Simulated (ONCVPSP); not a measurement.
Transferability test, ONCV potential for Sn

ONCVPSP 4.0.1 input, shortened (lines: element, Z, core and valence counts, functional; n l f; lmax; l rc ep ncon nbas qcut; lloc lpopt rc5 dvloc0; l nproj debl; icmod fcfact rcfact), PBE, scalar-relativistic:

```
  Sn 50.00    8    3        4      upf
    1    0    2.00
    2    0    2.00
    2    1    6.00
    3    0    2.00
    3    1    6.00
    3    2   10.00
    4    0    2.00
    4    1    6.00
    4    2   10.00
    5    0    2.00
    5    1    2.00
    2
    0    2.15    0.00    3    6    3.70
    1    1.95    0.00    5    9    3.90
    2    1.00    0.00    4    7   10.90
    2    5    1.00    0.00
    0    3    2.60
    1    1    4.00
    2    0    1.90
    3    4.75    1.00
```

Energies are relative to the spin-unpolarised reference configuration 4d10 5s2 5p2; without spin polarisation the order of configurations can differ from experiment. Not all tests gave a result: 1 of 4 tests not solved or not reliable.

```tsv
valence configuration	charge	ΔE all-electron (eV)	error AE − PS (meV)
4d10 5s2 5p1	+1	6.875	-0.9
4d10 5s2 5p0	+2	20.828	-0.2
4d10 5s1 5p3	0	6.978	-0.2
```

Levels in the configuration 4d10 5s1 5p3:

```csv
level,all-electron (eV),pseudo (eV)
4d,-27.318,-27.311
5s,-11.415,-11.413
5p,-4.317,-4.316
```

Note: ghosts flagged at negative energy: s at -45.1 eV, p at -66.6 eV; GHOST(+) flagged for s at 274.5 eV. A true bound ghost makes a file unfit for plane-wave use.

Timing: the ONCVPSP run behind this needed 3.4 s on one thread (processor not recorded).
